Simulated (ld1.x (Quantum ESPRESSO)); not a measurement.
## einsteinium, TM: configuration errors across variants

Es, norm-conserving Troullier–Martins (Kleinman–Bylander form), made with ld1.x (Quantum ESPRESSO) 7.5 (PBE, scalar-relativistic). Core [Rn], reference 5f11 6d0 7s1.5 7p0.5. Waves: 7p (bound): rc 3.65 bohr; 6d (bound, empty): rc 2.50 bohr; 5f (bound): rc 1.25 bohr; 7s (bound): rc 2.50 bohr. Local part: the s channel. Core correction: none.

All-electron excitation energies from the reference (eV): (1) 5f11 6d0 7s1 7p0 5.045; (2) 5f11 6d0 7s0 7p0 17.525; (3) 5f10 6d0 7s0 7p0 43.873; (4) 5f12 6d0 7s0 7p0 5.035; (5) 5f11 6d0 7s1.5 7p0 1.032; (6) 5f10 6d1 7s2 7p0 4.065.

4 further variants failed, have other tests or another functional or relativity, and are left out.

A true bound ghost makes a file unfit for plane-wave use even where its test errors are small: the radial tests pick states by their node count and pass the ghost by. Where a test does run into it, the solver fails or the error is huge.

Errors AE − PS in meV (a dash: test not solved or not reliable):

| change | (1) | (2) | (3) | (4) | (5) | (6) | bound ghosts |
| --- | --- | --- | --- | --- | --- | --- | --- |
| base | +17 | +217 | -949 | -615 | +1.5 | -562 | none |
| wave 6d (bound): rc 2.50 bohr becomes 6d (bound): rc 1.62 bohr | – | +217 | -949 | -615 | +1.5 | -555 | none |
| wave 7s (bound): rc 2.50 bohr becomes 7s (bound): rc 3.54 bohr | +16 | +209 | -888 | -645 | +1.4 | -621 | none |
| wave 5f (bound): rc 1.25 bohr becomes 5f (bound): rc 1.28 bohr | +17 | +217 | -947 | -614 | +1.5 | -560 | none |
| core correction a·sin(br)/r model core inside 1.54 bohr | -6.1 | -61 | -1450 | -771 | -1.1 | -644 | none |
| all radii scaled by about 1.15 (s 2.88, p 4.20, d 2.88, f 1.44 bohr) | +16 | +215 | -828 | -654 | +1.3 | -613 | none |

(1) Give the same row for: local potential the d channel.

Answers

(1) +8.4, +219, -435, -286, +0.9, –; bound ghosts: s. Not counted: 5f10 6d1 7s2 7p0 (pseudo-atom not self-consistent, printed error -1355 eV).

Run times: 7 timed runs behind this took 2.6 to 4.1 s of wall time each (median 2.6 s), on one thread (processor not recorded).
